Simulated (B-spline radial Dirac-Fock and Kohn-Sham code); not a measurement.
## Binding energies of Np⁶⁹⁺

System: Np⁶⁹⁺ in the configuration [Ar] 3d6; nuclear rms radius 5.7436 fm (A = 237).

Level of theory: Dirac-Fock ΔSCF + Breit + QED; a B-spline atomic structure program. Electron correlation is not included. Energies are counted from the vacuum level.

All terms are in eV, carry their sign (relaxation lowers the binding energy) and add up to the binding energy; ⟨r⟩ is the mean radius of the orbital in the initial state.

```
subshell  −ε (Koopmans)  relaxation    Gaunt  retardation  self-energy  vacuum polarisation  binding energy  ⟨r⟩ (bohr)
      1s       124692.7      -51.64  -550.07        52.75      -357.23                90.62        123877.2       0.013
      2s        27613.8      -15.96   -68.33         5.24       -59.61                14.57         27489.7       0.055
   2p1/2        26824.1      -20.35  -112.65         9.97        -5.87                 1.82         26697.0       0.045
   2p3/2        22740.1      -15.74   -70.68        16.58        -5.84                -0.37         22664.1       0.055
      3s        10359.4       -2.34   -16.31         1.51       -15.23                 3.69         10330.7       0.140
   3p1/2        10021.9       -2.98   -26.21         2.29        -2.09                 0.55          9993.5       0.131
   3p3/2         8988.6       -2.14   -16.61         4.23        -1.90                -0.10          8972.1       0.147
      3d         8407.6       -2.98   -10.06         1.62         0.31                -0.11          8396.4       0.131
```

For the deepest level, K (1s), the Breit terms make up -0.401 % of the binding energy, QED -0.215 % and orbital relaxation -0.042 %.

Spin-orbit splittings: 2p 4033.0 eV, 3p 1021.4 eV.

Going to the tabulated ground configuration of the next ion removes an electron from M4,5 (3d), computed at 8396.4 eV. NIST lists 8310 ± 50 eV as the ionisation energy of this species (theoretical), -86.35 eV from the computed value. Where a p, d or f shell is open in either ion the computed value averages over both j values and all terms, while the table refers to the lowest levels; that difference holds spin-orbit splitting (largest in heavy or highly charged ions), term energies where several electrons share open shells, and correlation, and it can reach 10 % or more.
